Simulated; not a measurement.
Trial structure: H8Si4 (intended: SMILES [SiH2]1[SiH2][SiH2][SiH2]1), force-field geometry of the drawing.

```xyz
12

Si     0.3964     0.1333     1.5225
Si     1.4719     0.3903    -0.4174
Si    -0.3964    -0.1333    -1.5225
Si    -1.4719    -0.3903     0.4174
H      0.9172    -1.0022     2.2976
H      0.2683     1.4009     2.2561
H      2.5256    -0.6179    -0.6035
H      1.8767     1.7852    -0.6449
H     -0.2683    -1.4009    -2.2561
H     -0.9173     1.0022    -2.2976
H     -1.8766    -1.7852     0.6449
H     -2.5256     0.6179     0.6035
```
Charge 0, spin multiplicity 1.

Level of theory: PBE0/def2-TZVP, restricted.

After 5 energy evaluations the energy has fallen by 13.4 kcal/mol and the intended bonds are there. The end point (D4h): first-order saddle, 71i cm⁻¹. The imaginary mode puckers the ring: the Si atoms move alternately above and below the plane, and all eight H atoms move by the same, larger amount. The symmetry of the start probably held the run here.
Pushed off the saddle, the structure relaxes by a further 1.48 kcal/mol and now the bonds are those of the previous point (now against before: another conformation, Si–Si–Si–Si torsions 27° against 0°). The end point (D2d): minimum.

Final geometry:
```xyz
12

Si     0.3338     0.4039     1.5547
Si     1.5798     0.1321    -0.4229
Si    -0.4782     0.1310    -1.5639
Si    -1.4354    -0.6670     0.4321
H      0.8449    -0.1504     2.8373
H      0.0038     1.8455     1.7407
H      2.1677    -1.2372    -0.4559
H      2.6290     1.1237    -0.7831
H     -0.6290    -0.6459    -2.8238
H     -0.9177     1.5358    -1.7989
H     -1.2544    -2.1442     0.5145
H     -2.8443    -0.3273     0.7690
```

Bonds are judged by distance (1.2 times the sum of covalent radii, 1.32 for bridging hydrogen, 1.5 where pieces are held stiffly; atoms across a flat four-ring of two O, N, S or halogen bridges, and doubly bridged s-block atoms, are not joined).
